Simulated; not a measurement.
Th2+, 88 electrons, occupied as [Xe] 4f14 5d10 5f1 6s1.5 6p6 6d1 7d0.5 (fractional occupations, a model configuration). Method: scalar-relativistic Kohn-Sham, OLYP, spin-unpolarised, spherical densities, point nucleus; computed with a radial shooting solver on a logarithmic mesh with Libxc functionals.

Normalised radial functions P(r) = r R(r), r in bohr:

```
   r/bohr * 6s, o 5f (the largest magnitude, 0.892, reaches the edge; | marks zero, & curves that meet)
 0.002117                             o  *
 0.002962                             o  *
 0.004145                             o   *
 0.005754                             o   *
 0.008052                             o  *
  0.01127                             o *
  0.01577                             &
  0.02206                          *  o
  0.03063                        *    o
  0.04286                        *    o
  0.05998                           * |o
  0.08393                             |  o *
   0.1165                             |    o  *
    0.163                             |*       o
   0.2281                   *         |           o
   0.3192                      *      |         o
   0.4467                             |o        *
   0.6202                 o           |              *
   0.8678       o                *    |
    1.214  * o                        |
    1.699   *    o                    |
    2.359               o*            |
    3.301                       o  *  |
    4.619                           o *
    6.464                             &
    9.045                             &
    12.56                             &
    17.57                             &
```

6s: eigenvalue -59.743 eV, 5 radial nodes at r = 0.0160, 0.0654, 0.168, 0.372, 0.814 bohr, <r> = 1.54 bohr, 90 % of the charge inside 2.18 bohr. 5f: eigenvalue -17.404 eV, 1 radial node at r = 0.460 bohr, <r> = 1.56 bohr, 90 % of the charge inside 2.51 bohr.

Time and hardware: the calculation behind this took 0.36 s of wall time on one thread (processor not recorded).
